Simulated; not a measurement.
The numbers below are computed, except where a source is named.
The thorium ion Th+ inside a hard spherical wall (all orbitals vanish at R), configuration held at [Rn] 6d1 7s2 and not refilled when levels cross. Code: a radial shooting solver on a logarithmic mesh with Libxc functionals. Model: scalar-relativistic Kohn-Sham, PBE, spin-polarised, spherical densities, finite nucleus; open shells are filled with parallel spins first (spin-orbit coupling, left out, can overturn this in heavy ions); Fermi nuclear charge, rms radius 5.7848 fm. Eigenvalues in eV for spin up, with the zero of energy where the potential of the charges vanishes at infinity; a dash marks a level that is unbound or too diffuse for the functional's potential to be trusted. A positive occupied level is held by the wall or, in an anion where self-interaction has pushed it up, behind a barrier. The pressure on the wall is -dE/dV.

R (bohr) = free: E (hartree) -26433.2412; kinetic (hartree) 30776.814; e(6s) -53.352; e(6p) -30.795; e(7s) -10.279; e(6d) -9.781; e(7p, empty) -6.018; e(7d, empty) -; pressure (GPa) 0
R (bohr) = 12: E (hartree) -26433.2412; kinetic (hartree) 30776.815; e(6s) -53.351; e(6p) -30.793; e(7s) -10.278; e(6d) -9.779; e(7p, empty) -6.008; e(7d, empty) -1.964; pressure (GPa) 0.000545
R (bohr) = 6: E (hartree) -26433.1583; kinetic (hartree) 30777.382; e(6s) -51.855; e(6p) -29.395; e(7s) -8.535; e(6d) -8.452; e(7p, empty) -2.437; e(7d, empty) 7.741; pressure (GPa) 6.65
R (bohr) = 5: E (hartree) -26432.9540; kinetic (hartree) 30778.443; e(6s) -50.001; e(6p) -27.706; e(7s) -5.321; e(6d) -6.473; e(7p, empty) 2.994; e(7d, empty) 17.561; pressure (GPa) 34.0
R (bohr) = 3.5: E (hartree) -26430.9838; kinetic (hartree) 30787.290; e(6s) -41.387; e(6p) -19.188; e(7s) 17.803; e(6d) 5.919; e(7p, empty) 35.741; e(7d, empty) 64.232; pressure (GPa) 663
R (bohr) = 3: E (hartree) -26428.1805; kinetic (hartree) 30798.645; e(6s) -33.565; e(6p) -10.125; e(7s) 44.163; e(6d) 19.617; e(7p, empty) 69.064; e(7d, empty) 106.31; pressure (GPa) 2230
R (bohr) = 1.5: E (hartree) -26314.8343; kinetic (hartree) 31162.829; e(6s) 184.26; e(6p) 258.72; e(7s) 634.04; e(6d) 354.35; e(7p, empty) 725.24; e(7d, empty) 822.13; pressure (GPa) 338000

Cost: 7 timed runs behind this took 0.29 to 0.33 s of wall time each (median 0.3 s), on one thread (processor not recorded).
